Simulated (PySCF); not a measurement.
C2H3O (SMILES C[C]=O), doublet, geometry from GFN2-xTB. Base run: DF-M062X/aug-cc-pVDZ in PySCF.

The PySCF input:
```python
from pyscf import gto, scf, dft
import numpy

mol = gto.Mole()
mol.atom = '''
    C    -0.982806   -0.640317    0.009182
    C     0.008928    0.456806    0.003562
    H    -0.514694   -1.629554   -0.005653
    H    -1.602347   -0.538696    0.898221
    H    -1.628027   -0.524487   -0.859623
    O     1.198543    0.474226   -0.013676
'''
mol.basis = 'aug-cc-pvdz'
mol.charge = 0
mol.spin = 1
mol.verbose = 4
mol.build()
print('smallest overlap eigenvalue', numpy.linalg.eigvalsh(mol.intor('int1e_ovlp'))[0])

mf = dft.UKS(mol)
mf.xc = 'm062x'
mf = mf.density_fit(auxbasis='def2-universal-jkfit')
mf.kernel()
```

Each row names what was changed in the base input (with any setting that the change needs). In the `remove_linear_dep_` rows, `lindep`, which decides whether the removal is switched on, is set to the same value as `threshold`, as in `scf.addons.remove_linear_dep_(mf, threshold=1e-3, lindep=1e-3)`.

```csv
change,ΔE vs base (mEh),basis functions,orbitals kept,dipole (D),SCF cycles,outcome
base,0.000,96,96,2.79,12,converged
remove_linear_dep_ threshold = 1e-5,0.000,96,96,2.79,12,converged
uncontracted = on (with mol.basis = 'unc-aug-cc-pvdz'),-10.213,138,138,2.80,13,converged
remove_linear_dep_ threshold = 1e-3,-,96,-,-,50,not converged
remove_linear_dep_ threshold = 1e-2,-,96,-,-,50,not converged
remove_linear_dep_ threshold = 1e-8,0.000,96,96,2.79,12,converged
remove_linear_dep_ threshold = 1e-6,0.000,96,96,2.79,12,converged
cart = on,-1.541,102,102,2.79,12,converged
remove_linear_dep_ threshold = 1e-4,0.000,96,96,2.79,12,converged
```

Open shells are given as the SCF converged; they aren't shown to be the lowest states, and a large step between rows can be another state.
